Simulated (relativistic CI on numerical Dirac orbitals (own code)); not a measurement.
Md XLIX: q coefficients and field-shift factors

These numbers are calculated, not measured: Dirac-Coulomb-Breit CI, KLI orbitals optimised for each configuration, derivatives by finite differences, unscaled Slater integrals, QED left out (own radial code, finite nucleus).

Configurations in the expansion (outside the closed core [Kr] 4d10): 4f⁷.

With x = (α/α₀)² − 1 an excitation energy changes as ω = ω₀ + qx; K = 2q/ω₀ is the relative enhancement. Terms are leading LS components, so labels can repeat. The field-shift factor is F = δν/δ⟨r²⟩ for the transition from the lowest level.

Lowest level 4f⁷ ⁴D°7/2.

```tsv
Level	ω₀ (cm⁻¹)	q (cm⁻¹)	F (GHz/fm²)
4f⁷ ⁸S°7/2	122842	163300	28.4
4f⁷ ⁴D°5/2	180868	158500	29.8
4f⁷ ⁴H°9/2	181181	150600	28.8
4f⁷ ⁴K°17/2	194223	145100	29
4f⁷ ⁴D°7/2	212952	173700	33.4
4f⁷ ²H°11/2	214754	156200	31
4f⁷ ²I°13/2	221676	152900	31
4f⁷ ⁶P°3/2	226460	183400	35.2
4f⁷ ²G°9/2	235212	157300	31.9
4f⁷ ⁴K°15/2	243292	164500	33.5
4f⁷ ⁴H°11/2	265034	162500	33.9
4f⁷ ⁴D°5/2	267565	177400	35.9
4f⁷ ⁴H°13/2	282126	160300	34.2
```

At this charge energies of transitions that change n are usually good to better than 1 %, and those within a shell (Δn = 0) to a few per cent.

Task: Which transition from the lowest level has the largest |K|?

Result: 4f⁷ ⁸S°7/2 at 122842 cm⁻¹, K = 2.66.
